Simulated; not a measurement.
Reactions of CH7BSiZn (`C[SiH2][BH][ZnH]`).

Program: an electronic-structure code. Geometries: PBE0-D4/def2-TZVP. ΔE: electronic, gas phase. CCSD(T)/CBS adds triple-zeta CCSD(T) − MP2 to the extrapolated MP2 energy (def2 sets, frozen cores). This one scheme is used for every species. DFT in def2-TZVPP. Scalar relativity is left out up to krypton. One conformer a species, not always the lowest. Close contacts that the SMILES don't draw, and that count in the energies: Zn···N 2.48 Å in `NC[CH2][ZnH]`.

```csv
reaction,MP2/CBS(def2) (kJ/mol),ωB97M-V (kJ/mol)
`C[SiH2][BH][ZnH]` + `CCCN` → `NC[CH2][ZnH]` + `CB[SiH2]C`,-59,-55
`C[SiH2][BH][ZnH]` + `F[SiH2]O[SiH3]` → `F[SiH2][O][ZnH]` + `C[SiH2]B[SiH3]`,16,19
`C[SiH2][BH][ZnH]` + `C[O][ZnH]` → `C[SiH2][O][ZnH]` + `C[BH][ZnH]`,-255,-243
`C[SiH2][BH][ZnH]` + `O=CCO` → `O[SiH2][BH][ZnH]` + `CCC=O`,-139,-126
`C[SiH2][BH][ZnH]` + `CB(C)N` → `C[SiH2]BN` + `C[B](C)[ZnH]`,4,4
`C[SiH2][BH][ZnH]` + `C[SiH2]O[SiH3]` → `C[SiH2][O][ZnH]` + `C[SiH2]B[SiH3]`,25,30
`C[SiH2][BH][ZnH]` + `CCCl` → `C[SiH2]BCl` + `C[CH2][ZnH]`,-149,-138
```

Give the CCSD(T)/CBS values in the same order. (Best estimate.)

The calculation gave: -51, 13, -241, -132, 6, 23, -139 kJ/mol.

Largest T1 diagnostic: 0.017, for `C[O][ZnH]`.

Wall-clock times of runs on species here: PBE0-D4/def2-TZVP vibrational analysis (16 runs), 49 s to 6.1 min each. They ran on 2 to 4 threads of various AMD EPYC, Arm Neoverse and Intel Xeon processors (where recorded), plus one NVIDIA H100 GPU for one of the runs. Some shared hosts and GPUs; development build.
